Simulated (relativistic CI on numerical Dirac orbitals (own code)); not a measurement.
# At29+: q coefficients and field-shift factors

Computed by Dirac-Coulomb-Breit CI, separate exchange-only KLI orbitals for each configuration, derivatives by finite differences, unscaled Slater integrals, QED left out (own radial code, finite nucleus).

Configurations in the expansion (outside the closed core [Ar] 3d10 4p6 4d10): 4s²4f¹⁰, 4s²4f⁹5s, 4s²4f⁸5s², 4s4f¹¹, 4f¹². Levels of other configurations are missing.

With x = (α/α₀)² − 1 an excitation energy changes as ω = ω₀ + qx; K = 2q/ω₀ is the relative enhancement. Terms are leading LS components, so labels can repeat. The field-shift factor is F = δν/δ⟨r²⟩ for the transition from the lowest level.

Lowest level 4s²4f¹⁰ ⁵I8.

```csv
Level,ω₀ (cm⁻¹),q (cm⁻¹),K,F (GHz/fm²)
4s²4f¹⁰ ³G5,43224.3,-1334,-0.0617,0.583
4s²4f¹⁰ ⁵I7,47794.3,51450,2.15,3.93
4s²4f¹⁰ ³D2,52077.9,-4324,-0.166,0.52
4s²4f¹⁰ ³H6,55772.0,22740,0.815,2.3
4s²4f¹⁰ ³F4,72228.4,13180,0.365,1.97
4s²4f¹⁰ ³F4,78008.0,22100,0.567,2.59
4s²4f¹⁰ ³K8,78027.7,41000,1.05,3.81
4s²4f¹⁰ ⁵I5,82136.9,59970,1.46,5
4s²4f¹⁰ ⁵G6,89971.3,51530,1.15,4.62
4s²4f¹⁰ ⁵S2,91642.7,40440,0.883,3.93
4s²4f¹⁰ ³G4,93050.2,37990,0.816,3.81
4s²4f¹⁰ ⁵F3,97393.2,52530,1.08,4.77
4s²4f¹⁰ ³D1,100001.5,50150,1,4.66
4s²4f¹⁰ ³L9,102099.2,43390,0.85,4.38
4s²4f¹⁰ ⁵G5,104594.3,58190,1.11,5.25
4s²4f¹⁰ ³K7,109353.5,56430,1.03,5.26
4s²4f¹⁰ ³F2,110047.6,32200,0.585,3.73
4s²4f¹⁰ ⁵I4,116665.1,60150,1.03,5.57
4s²4f¹⁰ ³M10,119791.2,45450,0.759,4.83
4s²4f¹⁰ ⁵G3,120569.5,52710,0.874,5.17
4s²4f¹⁰ ³H6,123031.0,76240,1.24,6.69
4s²4f¹⁰ ³K6,130505.9,68270,1.05,6.32
4s²4f¹⁰ ⁵G5,131597.3,74660,1.13,6.71
```

At this charge energies of transitions that change n are usually good to better than 1 %, and those within a shell (Δn = 0) to a few per cent. Terms inside the open d or f shell come out 10 to 20 % too wide with unscaled integrals.
